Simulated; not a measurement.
Species: Ru III. Configuration: [Kr] 4d6 (the NIST ground configuration).

Calculated with a radial shooting solver on a logarithmic mesh with Libxc functionals: Dirac Kohn-Sham, PBEsol, spin-unpolarised, spherical densities, finite nucleus; open shells fill j = l - 1/2 first; Fermi nuclear charge, rms radius 4.4809 fm.

Energy parts (eV):
| part | energy |
|---|---|
| total | -123219.431 |
| kinetic | 128212.435 |
| electron-nucleus | -297321.243 |
| Hartree | 49447.064 |
| exchange-correlation | -3557.687 |

Orbitals (lengths in bohr, moments of r in powers of bohr; <r^-3> diverges for s and p1/2):
| orbital | occ. | eigenvalue (eV) | <r^-3> |
|---|---|---|---|
| 1s1/2 | 2 | -21932.35 | - |
| 2s1/2 | 2 | -3170.219 | - |
| 2p1/2 | 2 | -2931.421 | - |
| 2p3/2 | 4 | -2800.619 | 2800 |
| 3s1/2 | 2 | -574.6527 | - |
| 3p1/2 | 2 | -482.0095 | - |
| 3p3/2 | 4 | -459.8100 | 482.1 |
| 3d3/2 | 4 | -295.6623 | 72.03 |
| 3d5/2 | 6 | -291.3353 | 68.33 |
| 4s1/2 | 2 | -96.2734 | - |
| 4p1/2 | 2 | -68.5931 | - |
| 4p3/2 | 4 | -65.1612 | 74.57 |
| 4d3/2 | 4 | -24.2834 | 6.397 |
| 4d5/2 | 2 | -23.9100 | 6.016 |
| 5s1/2 | 0 | -18.9588 | - |
| 5p1/2 | 0 | -13.5383 | - |
| 5p3/2 | 0 | -13.1815 | 7.808 |

The highest occupied level is 4d5/2 at -23.910 eV. The electron density at the nucleus is 1.099e+05 e/bohr^3. The density falls to 0.001 e/bohr^3 at r = 3.48 bohr. Summed over all electrons, <r^2> = 31.03 bohr^2, which gives a Langevin (diamagnetic) susceptibility term of -24.6 x 10^-6 cm^3/mol. For comparison, the ionisation energy in NIST's Atomic Spectra Database is 28.470 eV (semi-empirical). In exact Kohn-Sham theory the highest level is minus the ionisation energy, but local and semilocal functionals leave it too shallow, through self-interaction and a potential that decays too fast; potentials with the right tail come closer.

Beside tabulated values, note that spin-unpolarised runs miss the spin-polarisation part of the exchange energy of open shells.

The run behind this took 0.17 s of wall time on one thread (processor not recorded).
